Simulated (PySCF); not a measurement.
Ga(Me)2(Cl) (C₂H₆ClGa), SMILES [CH3][Ga]([Cl])[CH3]. Heavy atoms are numbered as in [Ga:1]([CH3:2])([CH3:6])[Cl:10]. Hydrogens are named by the atom that carries them.

Coordinates come from a B3LYP-D3(BJ)/def2-SVP optimisation. The isomer is the one that the SMILES or the coordinates give; other isomers of the formula were not compared.

Computed with PySCF with M06-2X/def2-TZVP.

ESP charges are fitted to the potential on shells at 1.4 to 2.0 van der Waals radii. Atomic charges (e), one atom of each kind:

```json
[
 {"atom": "Ga1", "Löwdin": "0.13", "IAO": "0.93", "Mulliken": "0.75", "ESP fit": "0.89", "meta-Löwdin": "0.76"},
 {"atom": "C2 (CH3)", "Löwdin": "-0.52", "IAO": "-0.76", "Mulliken": "-0.69", "ESP fit": "-0.74", "meta-Löwdin": "-0.59"},
 {"atom": "H on C2", "Löwdin": "0.14", "IAO": "0.16", "Mulliken": "0.17", "ESP fit": "0.17", "meta-Löwdin": "0.14"},
 {"atom": "Cl10", "Löwdin": "0.10", "IAO": "-0.38", "Mulliken": "-0.35", "ESP fit": "-0.40", "meta-Löwdin": "-0.37"}
]
```
